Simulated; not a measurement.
`NBC1C=C1` + `CCN` → `CCNBN` + `C1=CC1`  (ligand exchange at a B–C bond)

Calculated with an electronic-structure code (gas phase, PBE0-D4/def2-TZVP geometries, no zero-point term in ΔE). CCSD(T)/CBS adds triple-zeta CCSD(T) − MP2 to the extrapolated MP2 energy (def2 sets, frozen cores). This one scheme is used for every species. Functionals use def2-TZVPP. B3LYP here is the variant with VWN-RPA as its local correlation; programs differ in this. One conformer a species, not always the lowest.

Q: Is it downhill or uphill in electronic energy at CCSD(T)/CBS, and by how much? (An estimate is asked.)

A: Computed: Downhill: ΔE = -87.4 kJ/mol.

Q: What do these levels give: r2SCAN-D4, PBE0-D4, B3LYP-D4, ωB97M-V, PBE, r2SCAN, B3LYP, MP2/def2-TZVPP, CCSD/def2-TZVPP, CCSD(T)/def2-TZVPP, MP2/def2-QZVPP, MP2/CBS(def2)? (Best estimate.)

A: The calculation gave: r2SCAN-D4 -90.6, PBE0-D4 -90.0, B3LYP-D4 -92.3, ωB97M-V -90.5, PBE -87.5, r2SCAN -90.5, B3LYP -92.5, MP2/def2-TZVPP -88.9, CCSD/def2-TZVPP -89.9, CCSD(T)/def2-TZVPP -88.3, MP2/def2-QZVPP -88.4, MP2/CBS(def2) -88.0 kJ/mol.

Largest T1 diagnostic among the species: 0.011.

In def2-TZVPP, CCSD(T) changes the Hartree–Fock value by +8.2 kJ/mol (the triples alone add +1.6 kJ/mol) and MP2 changes it by +7.6 kJ/mol.

Wall times of runs on species here (7 to 14 atoms): PBE0-D4/def2-TZVPP single point (4 runs), 0.3 to 3.8 s each; CCSD(T)/def2-TZVPP single point (4 runs), 1.8 s to 8.5 min each. They ran on 2 to 4 threads of various AMD EPYC and Arm Neoverse processors (where recorded). Some hosts were shared, so the times are rough. The program was a development build.
